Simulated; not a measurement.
Q: Coulomb parameter of the 4d shell of the molybdenum ion Mo+ in the model configuration [Kr] 4d4 5s1, as a second difference U = [E(n + 1) + E(n - 1) - 2 E(n)] / (1)^2 with all orbitals relaxed. "Bare": the charge of the atom changes with n. "Screened": the 5s shell takes up the change at fixed total charge, which measures U(4d,4d) + U(5s,5s) - 2 U(4d,5s). Calculated with a radial shooting solver on a logarithmic mesh with Libxc functionals: scalar-relativistic Kohn-Sham, r2SCAN, spin-unpolarised, spherical densities, finite nucleus; meta-GGA in the generalised Kohn-Sham scheme; Fermi nuclear charge, rms radius 4.4091 fm. Estimate both.

A: U(bare) = 10.050 eV, U(screened by 5s) = 1.043 eV, against the Slater integral F0(4d,4d) = 13.865 eV with frozen orbitals.

Time and hardware: 5 timed runs behind this took 0.13 to 0.16 s of wall time each (median 0.15 s), on one thread (processor not recorded).
